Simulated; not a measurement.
All-electron atom: Pu II in [Rn] 5f6 7s0.5 7p0.5 (fractional occupations, a model configuration).

All-electron calculation, scalar-relativistic Kohn-Sham, r2SCAN, spin-polarised, spherical densities, finite nucleus; open shells are filled with parallel spins first (spin-orbit coupling, left out, can overturn this in heavy ions); meta-GGA in the generalised Kohn-Sham scheme; Fermi nuclear charge, rms radius 5.8948 fm. Program: a radial shooting solver on a logarithmic mesh with Libxc functionals.

Energy parts (eV):
total: -804166.29
kinetic: 953079.65
electron-nucleus: -2041913.10
Hartree: 298029.83
exchange-correlation: -13362.67

Orbitals (lengths in bohr, moments of r in powers of bohr; r(max) is where P^2 peaks):
orbital  occ.  eigenvalue (eV)    r(max)      <r>      <r^2>
1s up       1        -122316.5  0.007815  0.01322  0.0002464
1s down     1        -122316.5  0.007815  0.01322  0.0002464
2s down     1        -23101.58   0.04671  0.05548   0.003668
2s up       1        -23101.57   0.04671  0.05548   0.003668
2p down     3        -19056.96   0.04015  0.05199   0.003317
2p up       3        -19056.96   0.04015  0.05199   0.003317
3s up       1        -5892.475    0.1323   0.1431    0.02347
3s down     1        -5891.651    0.1323   0.1431    0.02347
3p up       3        -4771.591    0.1356   0.1478    0.02538
3p down     3        -4770.731    0.1356   0.1478    0.02538
3d up       5        -3825.844    0.1111   0.1347    0.02120
3d down     5        -3825.195    0.1111   0.1347    0.02120
4s up       1        -1532.390    0.2944   0.3092     0.1078
4s down     1        -1531.991    0.2945   0.3093     0.1079
4p up       3        -1165.191    0.3154   0.3336     0.1263
4p down     3        -1164.929    0.3155   0.3337     0.1264
4d up       5        -804.0282    0.3184   0.3460     0.1377
4d down     5        -803.7076    0.3184   0.3460     0.1377
4f up       7        -426.0810    0.2761   0.3406     0.1355
4f down     7        -425.3948    0.2762   0.3405     0.1354
5s up       1        -348.6005    0.6106   0.6426     0.4613
5s down     1        -346.2128    0.6090   0.6403     0.4579
5p up       3        -234.8100    0.6785   0.7236     0.5873
5p down     3        -231.4062    0.6762   0.7203     0.5821
5d up       5        -116.1551    0.7638   0.8461     0.8130
5d down     5        -111.8120    0.7606   0.8422     0.8067
6s up       1         -58.2530     1.297    1.417      2.245
6s down     1         -54.3355     1.306    1.442      2.329
6p up       3         -30.9227     1.555    1.755      3.470
6p down     3         -28.1328     1.574    1.792      3.615
5f up       6          -9.9492    0.9911    1.376      2.376
7s up     0.5          -9.6444     3.334    3.812      16.29
7p up     0.5          -5.7191     4.460    5.006      27.92
5f down     0          -5.5393    0.9902    1.453      2.744

The highest occupied level is 7p up at -5.719 eV. Spin moment in Bohr magnetons: 7.

The run behind this needed 0.36 s on one thread (processor not recorded).
